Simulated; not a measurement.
Results of a calculation; reference values are marked as such.
Task: Valence configurations of Fm+ (all share [Rn]). Code: a radial shooting solver on a logarithmic mesh with Libxc functionals. Model: scalar-relativistic Kohn-Sham, PBE, spin-unpolarised, spherical densities, finite nucleus; Fermi nuclear charge, rms radius 5.89 fm (estimated from 0.836 A^(1/3) + 0.57 fm). Order these by energy: 5f12 7s1; 5f11 6d2; 5f11 7p2; 5f12 6d1; 5f11 6d1 7p1; 5f13; 5f11 6d1 7s1; 5f11 7s1 7p1; 5f12 7p1; 5f11 7s2.

Result: From the lowest, in eV above it: 5f13 0.000; 5f12 7s1 0.399; 5f12 6d1 3.767; 5f12 7p1 4.880; 5f11 7s2 4.910; 5f11 6d1 7s1 7.665; 5f11 7s1 7p1 10.113; 5f11 6d2 10.609; 5f11 6d1 7p1 12.608; 5f11 7p2 15.499. NIST lists [Rn] 5f12 7s1 as the ground configuration; this level of theory puts 5f13 lower, by 0.399 eV. The energies are those of spherical spin-averaged densities, not of single terms.

Run times: 10 timed runs behind this needed 0.17 to 0.19 s of wall time each (median 0.18 s), on one thread (processor not recorded).
